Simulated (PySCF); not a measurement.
C6H9NO2 (charge +1 and doublet state).
Geometry (GFN2-xTB, Å), atoms numbered from 1 in this order:
```
atom  x, y, z in Å
C1    -2.1936   -1.3751    0.1094
O2    -0.9322   -0.9714   -0.3173
C3    -0.3473    0.1468    0.2485
C4    -0.7882    1.4312   -0.5283
C5     1.1360    0.0588    0.1319
C6     2.1060    0.6108    1.0177
N7     3.2800    0.2355    0.6266
O8     3.1778   -0.4705   -0.5009
C9     1.9051   -0.6157   -0.8020
H10   -2.2517   -2.4590   -0.0263
H11   -2.4072   -1.0974    1.1453
H12   -2.9667   -0.9349   -0.5419
H13   -0.6489    0.2806    1.2993
H14   -1.8660    1.5357   -0.4263
H15   -0.5287    1.3315   -1.5787
H16   -0.2924    2.3002   -0.1075
H17    1.9691    1.1966    1.9040
H18    1.6402   -1.1974   -1.6650
```

The hyperfine couplings belong to this conformer and change with its torsions.

Identity: `C[C@@H](OC)[C]1C=NO[CH+]1` [radical] (charge +1).

Method: UKS B3LYP, pcH-1 on C H N O, non-relativistic, mean-field spin-orbit, GIAO (PySCF). Isolated species at its GFN2-xTB geometry (one conformer only). Couplings are sensitive to structure, and on GFN2-xTB geometries they can be far from those on DFT ones, by a factor of two or more for some ions and for spin on atoms past the first row. The SCF solution wasn't tested for stability.

Question: Give the principal g shifts and their parts.

Answer: 
```json
{"Δg (ppm)": "relativistic mass correction", "1": "-214", "2": "-214", "3": "-214"}
{"Δg (ppm)": "gauge correction", "1": "-11", "2": "33", "3": "43"}
{"Δg (ppm)": "orbital Zeeman/spin–orbit", "1": "66", "2": "2741", "3": "4493"}
{"Δg (ppm)": "total", "1": "-159", "2": "2560", "3": "4323"}
```

So g = 2.00216, 2.00488, 2.00664 and g_iso = 2.00456; the tensor is rhombic: the two nearest values differ by 39 % of g3 − g1. Axes: g2 points within 15° of the C5–C9 bond.

Question: What effective moment and Curie constant follow for a powder?

Answer: With the mean of g² = 4.0183 and S(S+1) = 0.75: μ_eff = √(⟨g²⟩S(S+1)) = 1.736 μB and χT = 0.12505·⟨g²⟩·S(S+1) = 0.377 cm³ K/mol (cgs; spin-Hamiltonian part alone).

Question: At 9.418 GHz, how far is the centre of the isotropic spectrum from where a free electron (g = 2.002319) resonates?

Answer: B = hν/(g μB) with μB/h = 13.99624 MHz/mT gives 336.06 mT for the free electron and 335.68 mT at g_iso, 0.38 mT lower.

Question: In a frozen sample, at which fields do the three g values resonate at 9.5, 34, 94 and 263 GHz (hyperfine left aside), and which band first spreads them over more than twice a line width of 0.3 mT?

Answer: 
```json
{"band": "X", "GHz": "9.5", "B(g3) mT": "338.25", "B(g2) mT": "338.55", "B(g1) mT": "339.01", "spread mT": "0.76"}
{"band": "Q", "GHz": "34.0", "B(g3) mT": "1210.59", "B(g2) mT": "1211.66", "B(g1) mT": "1213.30", "spread mT": "2.71"}
{"band": "W", "GHz": "94.0", "B(g3) mT": "3346.93", "B(g2) mT": "3349.87", "B(g1) mT": "3354.42", "spread mT": "7.49"}
{"band": "J", "GHz": "263.0", "B(g3) mT": "9364.28", "B(g2) mT": "9372.51", "B(g1) mT": "9385.24", "spread mT": "20.96"}
```

The spread grows in proportion to the frequency. X band is the first where it exceeds 0.6 mT.

The Mulliken spin populations are largest on O2 (+0.25), C5 (+0.23), C9 (+0.22) and N7 (+0.16). Four atoms exceed +0.15.

The HOMO–LUMO gaps are 6.91 eV among the α and 1.27 eV among the β orbitals.

Time and hardware: the PySCF run behind this (18 atoms in its input) took 2.4 min of wall time on one thread of Arm Neoverse V1, with a peak memory of 0.95 GiB. The host was shared, so the time is rough.
